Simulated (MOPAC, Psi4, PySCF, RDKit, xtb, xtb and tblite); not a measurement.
Two geometries of C₅H₁₄O₂Si₂, SMILES CC(C)(C)[SiH2][SiH2]C(=O)O, relaxed at GFN2-xTB with one dihedral held; other torsions can differ between them too.

Structure A

```
23

C      2.2720     1.3617    -0.0551
C      1.1583     0.3182     0.0417
C      1.6061    -0.8005     0.9825
C      0.9095    -0.2728    -1.3465
Si    -0.4520     1.1375     0.7120
Si    -2.1510    -0.4030     1.0610
C     -2.6910    -1.1152    -0.6295
O     -2.2361    -2.0889    -1.1781
O     -3.6350    -0.3566    -1.2048
H      2.4890     1.7887     0.9217
H      1.9887     2.1713    -0.7244
H      3.1864     0.9093    -0.4388
H      0.8565    -1.5883     1.0337
H      2.5364    -1.2447     0.6283
H      1.7760    -0.4197     1.9881
H      0.5865     0.4974    -2.0452
H      0.1483    -1.0500    -1.3150
H      1.8241    -0.7182    -1.7385
H     -0.8267     2.2049    -0.2324
H     -0.1147     1.8149     1.9756
H     -3.3789     0.1699     1.6186
H     -1.8009    -1.5769     1.8687
H     -3.8851    -0.7090    -2.0770
```

Structure B

```
23

C     -0.8513     3.6983     1.0703
C     -0.0056     2.6092     1.7276
C      1.1454     3.2684     2.4869
C     -0.8768     1.8398     2.7200
Si     0.6854     1.4137     0.3836
Si     2.0436    -0.1828     1.3681
C      2.4571    -1.4161    -0.0348
O      2.0612    -1.3244    -1.1728
O      3.2460    -2.4180     0.3616
H     -0.2562     4.2796     0.3698
H     -1.6868     3.2635     0.5264
H     -1.2531     4.3794     1.8207
H      1.7559     2.5227     2.9941
H      0.7622     3.9592     3.2383
H      1.7842     3.8307     1.8089
H     -1.7135     1.3642     2.2123
H     -0.3007     1.0688     3.2292
H     -1.2812     2.5130     3.4762
H     -0.4748     0.8457    -0.3209
H      1.4086     2.2450    -0.5943
H      3.3572     0.2417     1.8729
H      1.4867    -1.0247     2.4370
H      3.4397    -3.0280    -0.3729
```

### Question
Which is lower in energy at the level B3LYP-D3(BJ)/def2-SVP // GFN2-xTB (Psi4 1.11), and by how much?

### Answer
A is lower, by 8.93 kJ/mol (dihedral Si5–Si6–C7–O8: 90° in A, 0° in B).

E(B) − E(A) in kJ/mol at the other levels, on the same two geometries: GFN2-xTB (xtb and tblite) 2.36; MMFF94 // GFN2-xTB (RDKit) 1.86; B3LYP/def2-SVP // GFN2-xTB (Psi4) 6.83; PBE/def2-SVP // GFN2-xTB (Psi4) 7.70; PBE-D3(BJ)/def2-SVP // GFN2-xTB (Psi4) 9.28; UFF // GFN2-xTB (RDKit) 1.03; PM6, restricted, heats of formation // GFN2-xTB (MOPAC) 6.40; PM3, restricted, heats of formation // GFN2-xTB (MOPAC) 8.20; GFN1-xTB // GFN2-xTB (xtb) 3.55; restricted B3LYP/6-31G*, spherical d, density fitting // GFN2-xTB (PySCF) 6.82.
